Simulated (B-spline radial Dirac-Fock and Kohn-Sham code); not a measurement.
## Hs²⁺: scattering cross sections and density moments

System: hassium as Hs²⁺ in the configuration 1s2 2s2 2p6 3s2 3p6 3d10 4s2 4p6 4d10 4f14 5s2 5p6 5d10 5f14 6s2 6p6 6d5 7s1 (predicted ground configuration).

The run's input, task.json:

```json
{"items": [{
  "Z": 108,
  "q": 2,
  "cfg": [[1, 0, 2], [2, 0, 2], [2, 1, 6], [3, 0, 2], [3, 1, 6], [3, 2, 10], [4, 0, 2], [4, 1, 6], [4, 2, 10], [4, 3, 14], [5, 0, 2], [5, 1, 6], [5, 2, 10], [5, 3, 14], [6, 0, 2], [6, 1, 6], [6, 2, 5], [7, 0, 1]],
  "A": 269,
  "rrms": 5.9666,
  "do": ["scatter"],
  "s": [0.0, 0.05, 0.1, 0.15, 0.2, 0.25, 0.3, 0.35, 0.4, 0.45, 0.5, 0.6, 0.7, 0.8, 0.9, 1.0, 1.1, 1.2, 1.4, 1.6, 1.8, 2.0, 2.5, 3.0, 3.5, 4.0, 5.0, 6.0],
  "pz": [0, 0.1, 0.2, 0.3, 0.4, 0.5, 0.6, 0.8, 1.0, 1.2, 1.4, 1.6, 1.8, 2.0, 2.5, 3.0, 4.0, 5.0, 7.0, 10.0, 15.0, 20.0, 30.0, 40.0, 60.0, 100.0],
  "hv_scatter": [1000, 2000, 5000, 8047.8, 20000, 100000, 500000, 1000000]
}]}
```

Command: `python xray_run.py task.json out`

These are calculated numbers from a B-spline atomic structure program; the model is Dirac-Fock densities.

- Sum of ⟨r⟩: 54.71 bohr
- Sum of ⟨r²⟩: 61.84 bohr²
- Sum of ⟨1/r⟩: 1078.1 per bohr
- Langevin diamagnetic susceptibility: -49.0 × 10⁻⁶ cm³/mol
- Lamb shielding (α²/3)Σ⟨1/r⟩: 19140 ppm

Coherent scattering is the Thomson cross section weighted by f₀², without anomalous dispersion; incoherent scattering is Klein-Nishina weighted by S. The Lamb formula is the non-relativistic shielding expression. Electron correlation is left out.

```
hν (keV)  coherent (b)  incoherent (b)  incoherent per electron (b)
       1          7276           1.027                      0.00969
       2          6781           3.159                       0.0298
       5          5012           9.485                       0.0895
  8.0478          3700           14.70                        0.139
      20          1564           27.81                        0.262
     100         154.3           42.10                        0.397
     500         9.138           29.55                        0.279
    1000         2.483           22.04                        0.208
```

Incoherent scattering overtakes coherent scattering between 100 and 500 keV.
